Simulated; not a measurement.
trans-Co(H2O)2(tfac)2 (C₁₀H₁₂CoF₆O₆), relaxed as a quartet with UKS PBE-D4/def2-SVP, starting from the GFN2-xTB geometry. Force threshold 0.03 eV/Å.

Another isomer (quartet) lies 0.05 eV lower at PBE0-D4/def2-TZVP; other spin states weren't run for this one.

Start:

```xyz
35

C    -2.5798   -0.6108    1.1291
C    -3.9060   -0.0139    1.5195
C    -2.5737   -1.9299    0.6227
C    -1.4084   -2.4822    0.1236
C    -1.5473   -3.8521   -0.5606
C     2.5771    0.6088   -1.1262
C     3.9017    0.0163   -1.5292
C     2.5717    1.9293   -0.6234
C     1.4088    2.4817   -0.1194
C     1.5502    3.8559    0.5567
Co   -0.0005   -0.0013    0.0091
F    -2.2632   -3.7714   -1.6993
F    -2.1905   -4.7420    0.2175
F    -0.3727   -4.3944   -0.8806
F     2.2125    4.7344   -0.2180
F     2.2481    3.7766    1.7061
F     0.3759    4.4111    0.8548
O     1.3953   -0.1802    1.8356
O    -1.3923    0.1761   -1.8215
O    -1.5385    0.0805    1.2642
O    -0.2478   -1.9800    0.1434
O     1.5377   -0.0866   -1.2497
O     0.2489    1.9783   -0.1283
H     1.4972   -1.1346    1.9215
H     0.8596    0.1214    2.5772
H    -0.8574   -0.1341   -2.5602
H    -1.4900    1.1302   -1.9146
H    -4.5614    0.0151    0.6520
H    -3.7581    0.9937    1.8967
H    -4.3814   -0.6268    2.2819
H    -3.4966   -2.4793    0.5529
H     3.7549   -0.9940   -1.8994
H     4.5681   -0.0045   -0.6700
H     4.3641    0.6275   -2.3008
H     3.4937    2.4813   -0.5632
```

Problem. Estimate the energy that the relaxation releases and the steps that it takes.

Solution. 55.7 kJ/mol, in 26 steps; 2.6 min on 4 threads of AMD EPYC 7R13 on a shared host and a share (37 GiB) of an NVIDIA H100 80GB HBM3. The force fell under the threshold at step 20, but the optimiser went on and released 0.004 eV more. No frequencies were taken in this run, so the end may be a saddle point.

Problem. Does the start keep its bonding and symmetry?

Solution. By distances, no bond broke or formed. The bond that changes most is Co11–O19, from 2.31 to 2.19 Å (atoms count from 1). Point group Ci at the start, Ci at the end, both within 0.05 Å.

Problem. Predict the relaxed structure.

Solution. 
```xyz
35

C    -2.637   -0.622    1.160
C    -3.915   -0.101    1.776
C    -2.604   -1.946    0.635
C    -1.459   -2.524    0.069
C    -1.514   -3.995   -0.383
C     2.639    0.620   -1.158
C     3.919    0.100   -1.773
C     2.605    1.945   -0.635
C     1.458    2.522   -0.073
C     1.512    3.994    0.379
Co    0.001   -0.002   -0.002
F    -1.177   -4.099   -1.685
F    -2.737   -4.553   -0.228
F    -0.634   -4.733    0.332
F     2.733    4.555    0.219
F     1.180    4.097    1.683
F     0.627    4.730   -0.332
O     1.133   -0.462    1.821
O    -1.136    0.468   -1.820
O    -1.644    0.179    1.150
O    -0.314   -1.989   -0.108
O     1.647   -0.182   -1.150
O     0.313    1.987    0.104
H     1.099   -1.437    1.722
H     0.439   -0.273    2.485
H    -0.448    0.285   -2.491
H    -1.100    1.441   -1.711
H    -4.354    0.664    1.100
H    -3.685    0.416    2.729
H    -4.668   -0.894    1.948
H    -3.509   -2.562    0.710
H     3.691   -0.419   -2.725
H     4.359   -0.664   -1.095
H     4.671    0.893   -1.944
H     3.509    2.561   -0.710
```
Bond lengths: 8 × C–C 1.40 to 1.54 Å; 6 × C–F 1.35 Å; 6 × Co–O 2.01 to 2.20 Å; 4 × C–O 1.28 Å; 8 × C–H 1.10 to 1.11 Å; 4 × H–O 0.98 Å.
